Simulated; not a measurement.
Results at the PBE0-D4/def2-TZVP geometry: HOMO energy (B3LYP/def2-TZVPP) -7.16 eV; size of the dipole moment (PBE/def2-TZVPP) 2.42 D; HOMO energy (PBE/def2-TZVPP) -6.27 eV.

Each molecule was computed in one conformer, which needn't be the lowest.

(1) Which molecule gave them?
A. `[OH][Zr]([OH])([Br])[Br]`
B. `[OH][Zr]([F])([Cl])[SeH]`
C. `C[O][Zr]([NH2])([F])[I]`
D. `CC[N](C)[Zr]([OH])([F])[O]C`

## Answers

(1) B. The others give `[OH][Zr]([OH])([Br])[Br]`: -7.99, 3.97, -7.00; `C[O][Zr]([NH2])([F])[I]`: -7.03, 3.77, -6.10; `CC[N](C)[Zr]([OH])([F])[O]C`: -6.05, 2.39, -4.99.

B3LYP here is the variant with VWN-RPA as its local correlation; programs differ in this.

Wall times of runs on species here: PBE0-D4/def2-TZVP vibrational analysis (2 runs), 2.5 to 2.6 min each. They ran on 2 to 4 threads of Arm Neoverse V2 (where recorded), plus one NVIDIA H100 GPU for one of the runs. Some shared hosts and GPUs; development build.
